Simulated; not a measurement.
Task: The mean radii <r> (bohr) of the occupied orbitals of an atom or ion are listed with their occupations. Calculated with a radial shooting solver on a logarithmic mesh with Libxc functionals: scalar-relativistic Kohn-Sham, PBEsol, spin-unpolarised, spherical densities, point nucleus.

| orbital | occ. | <r> |
|---|---|---|
| 1s | 2 | 0.009895 |
| 2s | 2 | 0.04163 |
| 2p | 6 | 0.04206 |
| 3s | 2 | 0.1088 |
| 3p | 6 | 0.1187 |
| 3d | 10 | 0.1095 |
| 4s | 2 | 0.2323 |
| 4p | 6 | 0.2613 |
| 4d | 10 | 0.2698 |
| 4f | 14 | 0.2564 |
| 5s | 2 | 0.4594 |
| 5p | 6 | 0.5332 |
| 5d | 10 | 0.6029 |
| 6s | 2 | 0.9460 |
| 5f | 14 | 0.7304 |
| 6p | 6 | 1.199 |
| 7s | 1 | 2.546 |
| 6d | 10 | 1.860 |

Name the element and its charge.

Result: Z = 111, roentgenium, charge 0: Rg in [Rn] 5f14 6d10 7s1. The 1s radius gives Z: for a bare nucleus <r> = (2 gamma + 1)/(2Z) with gamma = sqrt(1 - (Z/c)^2), 0.009788 bohr for Z = 111, and screening makes it slightly larger (0.009895 here). The occupations add up to 111, and the charge is Z minus that.

Timing: the calculation behind this needed 0.26 s on one thread (processor not recorded).
